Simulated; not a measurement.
Nudged elastic band run: CH7NO2Si2

Input:

```yaml
crystal:
  periodic: [false, false, false]
  atoms:
    - { symbol: "N", position_ang: [-1.996291, -0.470565, 0.126566] }
    - { symbol: Si, position_ang: [-0.534651, 0.12162, -0.634464] }
    - { symbol: O, position_ang: [-0.661462, 0.609906, -2.289203] }
    - { symbol: C, position_ang: [1.040786, -0.925121, -0.366414] }
    - { symbol: Si, position_ang: [1.274753, 0.722322, 0.644964] }
    - { symbol: O, position_ang: [1.385322, 0.70326, 2.371246] }
    - { symbol: H, position_ang: [-2.569678, 0.108968, 0.717347] }
    - { symbol: H, position_ang: [-2.40815, -1.358657, -0.118358] }
    - { symbol: H, position_ang: [-1.181557, 1.387618, -2.542647] }
    - { symbol: H, position_ang: [1.719713, -1.063841, -1.209075] }
    - { symbol: H, position_ang: [0.908393, -1.849689, 0.198953] }
    - { symbol: H, position_ang: [2.374436, 1.629089, 0.197489] }
    - { symbol: H, position_ang: [0.668788, 0.350392, 2.918596] }
basis:
  gaussian: { orbitals: "6-31G" }
hamiltonian:
  xc: pbe0
  dispersion: d4
neb:
  order_check: false
  images: 5
  f_tol: 0.03
  max_iterations: 38
  final_atoms:
    - { symbol: "N", position_ang: [-2.35051731, -0.29468367, -0.37632762] }
    - { symbol: Si, position_ang: [-0.74272134, 0.16850799, -0.86395642] }
    - { symbol: O, position_ang: [-0.60097145, -0.47300773, -2.46750936] }
    - { symbol: C, position_ang: [0.4716446, -0.47942347, 0.38185921] }
    - { symbol: Si, position_ang: [1.55134489, 0.58441745, 1.20306181] }
    - { symbol: O, position_ang: [2.72414834, 0.18297172, 2.37596746] }
    - { symbol: H, position_ang: [-3.13433412, -0.26917837, -1.0069936] }
    - { symbol: H, position_ang: [-2.52713531, -0.72138613, 0.51673542] }
    - { symbol: H, position_ang: [0.09641851, -0.18498119, -3.07386108] }
    - { symbol: H, position_ang: [-0.50903415, 1.66077037, -0.98053986] }
    - { symbol: H, position_ang: [0.49282905, -1.55059149, 0.57233203] }
    - { symbol: H, position_ang: [1.6488084, 2.05444005, 1.03836627] }
    - { symbol: H, position_ang: [2.89992188, -0.71255353, 2.69586573] }
  initial_path:
    images:
      - { positions_ang: [[-1.996291, -0.470565, 0.126566], [-0.534651, 0.12162, -0.634464], [-0.661462, 0.609906, -2.289203], [1.040786, -0.925121, -0.366414], [1.274753, 0.722322, 0.644964], [1.385322, 0.70326, 2.371246], [-2.569678, 0.108968, 0.717347], [-2.40815, -1.358657, -0.118358], [-1.181557, 1.387618, -2.542647], [1.719713, -1.063841, -1.209075], [0.908393, -1.849689, 0.198953], [2.374436, 1.629089, 0.197489], [0.668788, 0.350392, 2.918596]] }
      - { positions_ang: [[-1.97349874, -0.49703256, 0.20151841], [-0.58911751, 0.18736866, -0.5521584], [-0.76522105, 0.54845809, -2.19963904], [0.93426622, -0.89272589, -0.30056448], [1.46659794, 0.5446023, 0.61785466], [1.45787678, 0.65490311, 2.30894875], [-2.65205513, 0.04833391, 0.49094643], [-2.26053268, -1.38297641, -0.09675695], [-0.85614917, 1.19471902, -2.52511445], [1.44539384, -0.46766075, -1.10199533], [0.73438596, -1.80145197, 0.28518017], [2.37067039, 1.5479767, 0.08197803], [0.70778515, 0.28078779, 2.80480221]] }
      - { positions_ang: [[-1.95070648, -0.52350012, 0.27647081], [-0.64358402, 0.25311732, -0.46985279], [-0.8689801, 0.48701018, -2.11007507], [0.82774644, -0.86033077, -0.23471497], [1.65844288, 0.3668826, 0.59074532], [1.53043156, 0.60654622, 2.2466515], [-2.73443227, -0.01230018, 0.26454585], [-2.11291537, -1.40729581, -0.07515591], [-0.53074134, 1.00182004, -2.5075819], [1.17107468, 0.12851949, -0.99491566], [0.56037893, -1.75321493, 0.37140734], [2.36690478, 1.46686439, -0.03353293], [0.7467823, 0.21118357, 2.69100841]] }
      - { positions_ang: [[-1.92791422, -0.54996768, 0.35142322], [-0.69805053, 0.31886597, -0.38754719], [-0.97273915, 0.42556227, -2.02051111], [0.72122666, -0.82793566, -0.16886545], [1.85028782, 0.1891629, 0.56363598], [1.60298633, 0.55818933, 2.18435425], [-2.8168094, -0.07293427, 0.03814528], [-1.96529805, -1.43161522, -0.05355486], [-0.2053335, 0.80892106, -2.49004935], [0.89675552, 0.72469974, -0.88783599], [0.38637189, -1.7049779, 0.4576345], [2.36313917, 1.38575209, -0.1490439], [0.78577946, 0.14157936, 2.57721462]] }
      - { positions_ang: [[-2.06878192, -0.46487301, 0.10883961], [-0.7129408, 0.26874664, -0.54635027], [-0.84881658, 0.12603894, -2.16951053], [0.63803264, -0.71176493, 0.01470944], [1.75064018, 0.32091442, 0.77677792], [1.976707, 0.43311679, 2.24822532], [-2.92265098, -0.13834897, -0.31023435], [-2.15257714, -1.19487219, 0.1365419], [-0.1047495, 0.47762031, -2.68465326], [0.42815897, 1.03672328, -0.91873728], [0.42185761, -1.65351576, 0.49586701], [2.12502891, 1.60864808, 0.24675949], [1.4904936, -0.1431316, 2.61676499]] }
      - { positions_ang: [[-2.20964961, -0.37977834, -0.13374401], [-0.72783107, 0.21862732, -0.70515334], [-0.72489401, -0.1734844, -2.31850995], [0.55483862, -0.5955942, 0.19828432], [1.65099253, 0.45266594, 0.98991987], [2.35042767, 0.30804425, 2.31209639], [-3.02849255, -0.20376367, -0.65861397], [-2.33985622, -0.95812916, 0.32663866], [-0.0041655, 0.14631956, -2.87925717], [-0.04043759, 1.34874682, -0.94963857], [0.45734333, -1.60205363, 0.53409952], [1.88691866, 1.83154406, 0.64256288], [2.19520774, -0.42784256, 2.65631536]] }
      - { positions_ang: [[-2.35051731, -0.29468367, -0.37632762], [-0.74272134, 0.16850799, -0.86395642], [-0.60097145, -0.47300773, -2.46750936], [0.4716446, -0.47942347, 0.38185921], [1.55134489, 0.58441745, 1.20306181], [2.72414834, 0.18297172, 2.37596746], [-3.13433412, -0.26917837, -1.0069936], [-2.52713531, -0.72138613, 0.51673542], [0.09641851, -0.18498119, -3.07386108], [-0.50903415, 1.66077037, -0.98053986], [0.49282905, -1.55059149, 0.57233203], [1.6488084, 2.05444005, 1.03836627], [2.89992188, -0.71255353, 2.69586573]] }
```

Command:

```bash
$ dft run input.yaml --threads 1 --pin off --max-ram 2048MiB --backend cpu --events-out ev --progress --plain --runs-dir out
```

Output, in part (warnings, iteration lines):

```
NEB end point (image 0): max|allowed force component| = 9.254e-3 eV/Å (the criterion of neb.relax_end_points is 1.000e-2)
NEB end point (image 6): max|allowed force component| = 1.338e-2 eV/Å (the criterion of neb.relax_end_points is 1.000e-2)
NEB iter   1: max|band force component| = 3.362e1 eV/Å  barrier→ = 10.1245 eV  barrier← = 9.7679 eV  Δτ_max = 0.2000 Å  (198 SCF iters)
NEB iter   2: max|band force component| = 5.107e0 eV/Å  barrier→ = 4.8634 eV  barrier← = 4.5067 eV  Δτ_max = 0.1981 Å  (178 SCF iters)
NEB iter   3: max|band force component| = 2.355e0 eV/Å  barrier→ = 3.2528 eV  barrier← = 2.8962 eV  Δτ_max = 0.2000 Å  (162 SCF iters)
NEB iter   4: max|band force component| = 1.390e0 eV/Å  barrier→ = 2.8185 eV  barrier← = 2.4619 eV  Δτ_max = 0.2000 Å  (155 SCF iters)
NEB iter   5: max|band force component| = 5.949e-1 eV/Å  barrier→ = 2.2421 eV  barrier← = 1.8854 eV  Δτ_max = 0.1994 Å  (155 SCF iters)
NEB iter   6: max|band force component| = 8.426e-1 eV/Å  barrier→ = 2.0796 eV  barrier← = 1.7230 eV  Δτ_max = 0.0999 Å  (154 SCF iters)
NEB iter   7: max|band force component| = 1.924e0 eV/Å  barrier→ = 1.9814 eV  barrier← = 1.6248 eV  Δτ_max = 0.0506 Å  (157 SCF iters)
NEB iter   8: max|band force component| = 1.269e0 eV/Å  barrier→ = 1.9215 eV  barrier← = 1.5648 eV  CI = image 3  Δτ_max = 0.1005 Å  (153 SCF iters)
NEB iter   9: max|band force component| = 1.222e0 eV/Å  barrier→ = 2.1199 eV  barrier← = 1.7633 eV  CI = image 3  Δτ_max = 0.1963 Å  (150 SCF iters)
NEB iter  10: max|band force component| = 1.133e0 eV/Å  barrier→ = 2.5228 eV  barrier← = 2.1661 eV  CI = image 3  Δτ_max = 0.2000 Å  (156 SCF iters)
NEB iter  11: max|band force component| = 1.121e0 eV/Å  barrier→ = 2.6787 eV  barrier← = 2.3220 eV  CI = image 3  Δτ_max = 0.2000 Å  (160 SCF iters)
NEB iter  12: max|band force component| = 1.025e0 eV/Å  barrier→ = 2.7380 eV  barrier← = 2.3813 eV  CI = image 3  Δτ_max = 0.2000 Å  (157 SCF iters)
NEB iter  13: max|band force component| = 1.054e0 eV/Å  barrier→ = 2.7765 eV  barrier← = 2.4198 eV  CI = image 3  Δτ_max = 0.2000 Å  (155 SCF iters)
NEB iter  14: max|band force component| = 1.120e0 eV/Å  barrier→ = 2.7423 eV  barrier← = 2.3856 eV  CI = image 3  Δτ_max = 0.2000 Å  (154 SCF iters)
NEB iter  15: max|band force component| = 1.431e0 eV/Å  barrier→ = 2.7997 eV  barrier← = 2.4430 eV  CI = image 3  Δτ_max = 0.2000 Å  (155 SCF iters)
NEB iter  16: max|band force component| = 2.191e0 eV/Å  barrier→ = 3.1097 eV  barrier← = 2.7531 eV  CI = image 3  Δτ_max = 0.1003 Å  (157 SCF iters)
NEB iter  17: max|band force component| = 6.207e-1 eV/Å  barrier→ = 3.1755 eV  barrier← = 2.8188 eV  CI = image 3  Δτ_max = 0.1461 Å  (157 SCF iters)
NEB iter  18: max|band force component| = 6.150e-1 eV/Å  barrier→ = 3.1693 eV  barrier← = 2.8127 eV  CI = image 3  Δτ_max = 0.2000 Å  (159 SCF iters)
NEB iter  19: max|band force component| = 1.040e0 eV/Å  barrier→ = 3.1637 eV  barrier← = 2.8070 eV  CI = image 3  Δτ_max = 0.0994 Å  (152 SCF iters)
NEB iter  20: max|band force component| = 5.416e-1 eV/Å  barrier→ = 3.1579 eV  barrier← = 2.8013 eV  CI = image 3  Δτ_max = 0.1013 Å  (161 SCF iters)
NEB iter  21: max|band force component| = 3.089e-1 eV/Å  barrier→ = 3.1542 eV  barrier← = 2.7975 eV  CI = image 3  Δτ_max = 0.2000 Å  (150 SCF iters)
NEB iter  22: max|band force component| = 2.414e-1 eV/Å  barrier→ = 3.1528 eV  barrier← = 2.7961 eV  CI = image 3  Δτ_max = 0.1999 Å  (157 SCF iters)
NEB iter  23: max|band force component| = 2.295e-1 eV/Å  barrier→ = 3.1521 eV  barrier← = 2.7954 eV  CI = image 3  Δτ_max = 0.1000 Å  (154 SCF iters)
NEB iter  24: max|band force component| = 1.592e-1 eV/Å  barrier→ = 3.1518 eV  barrier← = 2.7952 eV  CI = image 3  Δτ_max = 0.1000 Å  (150 SCF iters)
NEB iter  25: max|band force component| = 1.095e-1 eV/Å  barrier→ = 3.1517 eV  barrier← = 2.7951 eV  CI = image 3  Δτ_max = 0.0999 Å  (134 SCF iters)
NEB iter  26: max|band force component| = 8.876e-2 eV/Å  barrier→ = 3.1517 eV  barrier← = 2.7950 eV  CI = image 3  Δτ_max = 0.1001 Å  (133 SCF iters)
NEB iter  27: max|band force component| = 1.445e-1 eV/Å  barrier→ = 3.1517 eV  barrier← = 2.7950 eV  CI = image 3  Δτ_max = 0.0500 Å  (129 SCF iters)
NEB iter  28: max|band force component| = 1.263e-1 eV/Å  barrier→ = 3.1517 eV  barrier← = 2.7950 eV  CI = image 3  Δτ_max = 0.0501 Å  (129 SCF iters)
NEB iter  29: max|band force component| = 1.312e-1 eV/Å  barrier→ = 3.1517 eV  barrier← = 2.7950 eV  CI = image 3  Δτ_max = 0.1001 Å  (126 SCF iters)
NEB iter  30: max|band force component| = 1.462e-1 eV/Å  barrier→ = 3.1517 eV  barrier← = 2.7950 eV  CI = image 3  Δτ_max = 0.2000 Å  (120 SCF iters)
NEB iter  31: max|band force component| = 2.185e-1 eV/Å  barrier→ = 3.1517 eV  barrier← = 2.7950 eV  CI = image 3  Δτ_max = 0.2000 Å  (119 SCF iters)
NEB iter  32: max|band force component| = 2.616e-1 eV/Å  barrier→ = 3.1517 eV  barrier← = 2.7950 eV  CI = image 3  Δτ_max = 0.1989 Å  (117 SCF iters)
NEB iter  33: max|band force component| = 2.674e-1 eV/Å  barrier→ = 3.1517 eV  barrier← = 2.7950 eV  CI = image 3  Δτ_max = 0.2000 Å  (115 SCF iters)
NEB iter  34: max|band force component| = 2.370e-1 eV/Å  barrier→ = 3.1517 eV  barrier← = 2.7950 eV  CI = image 3  Δτ_max = 0.2000 Å  (117 SCF iters)
NEB iter  35: max|band force component| = 2.090e-1 eV/Å  barrier→ = 3.1517 eV  barrier← = 2.7950 eV  CI = image 3  Δτ_max = 0.1986 Å  (114 SCF iters)
NEB iter  36: max|band force component| = 2.961e-1 eV/Å  barrier→ = 3.1517 eV  barrier← = 2.7950 eV  CI = image 3  Δτ_max = 0.0999 Å  (115 SCF iters)
NEB iter  37: max|band force component| = 1.186e-1 eV/Å  barrier→ = 3.1517 eV  barrier← = 2.7950 eV  CI = image 3  Δτ_max = 0.1984 Å  (114 SCF iters)
NEB iter  38: max|band force component| = 1.532e-1 eV/Å  barrier→ = 3.1517 eV  barrier← = 2.7950 eV  CI = image 3  Δτ_max = 0.0998 Å  (111 SCF iters)
Error: NEB band did not converge after 38 iterations: max|band force component| = 1.53e-1 eV/Å (threshold 3.0e-2); raise `neb.max_iterations` in a new run, which can start from the last band evaluated (`neb.initial_path`, with `crystal.atoms` and `neb.final_atoms` set to its first and last images), …
```

It did not converge within its limit. The band didn't meet its force threshold, so its energies are provisional: the largest band force was still 0.15 eV/Å, and over the last iterations the top stayed at 3.15 eV. Neighbouring images lie up to 4.9 Å apart, so the band is torn or far too coarse. Inner images lie below an end point, which means an intermediate or an end that isn't the lowest structure nearby. The orbitals stay closed-shell, which can raise the energy where a bond breaks towards radicals; this wasn't checked here. Limits of this set-up: no polarisation functions.

Final band (atoms are numbered from 1 in the order of the input):

```tsv
image	path coordinate (Å)	energy (kJ/mol)	Si2–Si5 (Å)	C4–H10 (Å)	Si2–H10 (Å)
0	0.00	0.0	2.30	1.09	2.61
1	1.25	7.7	2.32	1.09	2.56
2	2.50	42.8	2.41	1.11	2.33
3	3.75	304.1	2.58	1.73	2.08
4	8.65	38.0	3.11	2.70	3.15
5	13.55	31.9	3.05	2.84	1.50
6	18.44	34.4	3.12	2.72	1.51
```

Time of the run: 17 min on 1 thread of Arm Neoverse V1 (shared host), peak memory 0.18 GiB.
